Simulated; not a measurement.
The numbers below are computed, except where a source is named.
The mendelevium ion Md3+, configuration [Xe] 4f14 5d10 5f12 6s1.75 6p6 7s0.25 (fractional occupations, a model configuration).

Code: a radial shooting solver on a logarithmic mesh with Libxc functionals. Model: Dirac Kohn-Sham, PBEsol, spin-unpolarised, spherical densities, finite nucleus; open shells fill j = l - 1/2 first; Fermi nuclear charge, rms radius 5.89 fm (estimated from 0.836 A^(1/3) + 0.57 fm).

Energy parts (eV):
part                       energy
total                  -974182.53
kinetic                1262695.69
electron-nucleus      -2577118.68
Hartree                 355547.66
exchange-correlation    -15307.20

Orbitals (lengths in bohr, moments of r in powers of bohr; <r^-3> diverges for s and p1/2):
\begin{tabular}{lrrr}
orbital & occ. & eigenvalue (eV) & <r^-3> \\ \hline
1s1/2 & 2 & -145751.7 & - \\
2s1/2 & 2 & -28264.44 & - \\
2p1/2 & 2 & -27393.92 & - \\
2p3/2 & 4 & -21238.82 & 49870 \\
3s1/2 & 2 & -7362.095 & - \\
3p1/2 & 2 & -6952.666 & - \\
3p3/2 & 4 & -5500.303 & 12890 \\
3d3/2 & 4 & -4854.882 & 2317 \\
3d5/2 & 6 & -4577.933 & 1678 \\
4s1/2 & 2 & -1994.482 & - \\
4p1/2 & 2 & -1802.435 & - \\
4p3/2 & 4 & -1406.310 & 3582 \\
4d3/2 & 4 & -1102.990 & 616.7 \\
4d5/2 & 6 & -1033.062 & 432.9 \\
4f5/2 & 6 & -633.2058 & 112.9 \\
4f7/2 & 8 & -613.6619 & 104.2 \\
5s1/2 & 2 & -483.9324 & - \\
5p1/2 & 2 & -403.7921 & - \\
5p3/2 & 4 & -300.0290 & 931.8 \\
5d3/2 & 4 & -182.6397 & 138.2 \\
5d5/2 & 6 & -167.3198 & 94.95 \\
5f5/2 & 6 & -38.1957 & 13.89 \\
5f7/2 & 6 & -35.9104 & 12.41 \\
6s1/2 & 1.75 & -92.5705 & - \\
6p1/2 & 2 & -68.1187 & - \\
6p3/2 & 4 & -51.2497 & 141.8 \\
7s1/2 & 0.25 & -25.2349 & - \\
\end{tabular}

The highest occupied level is 7s1/2 at -25.235 eV. The density falls to 0.001 e/bohr^3 at r = 3.47 bohr.

The calculation behind this took 0.22 s of wall time on one thread (processor not recorded).
